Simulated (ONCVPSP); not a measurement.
## How hard is this Th (Z = 90) ONCV potential?

thorium (Th), optimised norm-conserving Vanderbilt (ONCV), made with ONCVPSP 4.0.1 (LDA (Perdew-Wang 92), fully relativistic). Core [Xe] 4f14 5d10, reference 6s2 6p6 6d2 7s1.5 7p0.5. Waves: 6s+7s: rc 2.35 bohr, ncon 4, nbas 8, qcut 4.7 1/bohr, 2 projectors; 6p+7p: rc 2.55 bohr, ncon 4, nbas 7, qcut 5.1 1/bohr, 2 projectors; 6d: rc 3.70 bohr, ncon 3, nbas 7, qcut 4.2 1/bohr, 2 projectors, debl 3.2 Ha; f scattering state at 0.04 Ha: rc 3.60 bohr, ncon 4, nbas 9, qcut 3.6 1/bohr, 2 projectors, debl 1.6 Ha. Local part: polynomial inside 2.25 bohr (lpopt 5, dvloc0 3 Ha). Core correction: Teter function, fcfact 5.25, rcfact 1.2.

Open shells are filled in proportion to 2j + 1.

In the f channel the program set the typed energies aside and used -0.155, 1.445 Ha (j = l + 1/2; the other j can differ).

Q: For each optimised wave give the share of its norm inside rc, the residual kinetic energy above qcut (Ha) and the cutoffs (Ha) for errors of 10, 1, 0.1 and 0.01 mHa per electron.

A:

```tsv
wave	norm inside rc	residual KE	10 mHa	1 mHa	0.1 mHa	0.01 mHa
6s	0.940	3.7e-05	6.5	8.6	10.4	24.8
7s	0.076	3.9e-05	5.5	8.3	10.4	17.2
6p j=3/2	0.839	3.9e-06	5.4	8.8	10.8	12.3
7p j=3/2	0.036	1.6e-06	2.2	6.7	9.7	11.6
6p j=1/2	0.920	2.7e-06	3.8	7.1	10.3	12.0
7p j=1/2	0.045	3.4e-06	3.0	4.4	9.7	12.0
6d j=5/2	0.719	3.0e-09	3.1	4.4	5.4	6.4
d projector 2 j=5/2	0.203	6.3e-05	5.1	5.8	7.9	18.3
6d j=3/2	0.763	6.5e-09	3.4	4.7	5.8	6.6
d projector 2 j=3/2	0.209	7.3e-05	5.2	5.7	8.5	19.0
f projector 1 j=7/2	0.972	4.4e-03	6.0	16.9	27.2	36.4
f projector 2 j=7/2	0.241	1.0e-01	22.4	33.5	41.9	59.6
f projector 1 j=5/2	0.977	4.7e-03	6.0	17.5	27.3	37.2
f projector 2 j=5/2	0.241	1.1e-01	22.8	33.6	42.1	60.0
```

The occupied waves need 8.8 Ha and 11 Ha for 1 and 0.1 mHa. The cutoffs count occupied waves only; projector 2 of the f channel, the hardest unoccupied one, needs 34 Ha at the loose tolerance. Its largest configuration-test error is +746 meV.

Cost: the ONCVPSP run behind this took 13 s of wall time on one thread (processor not recorded).
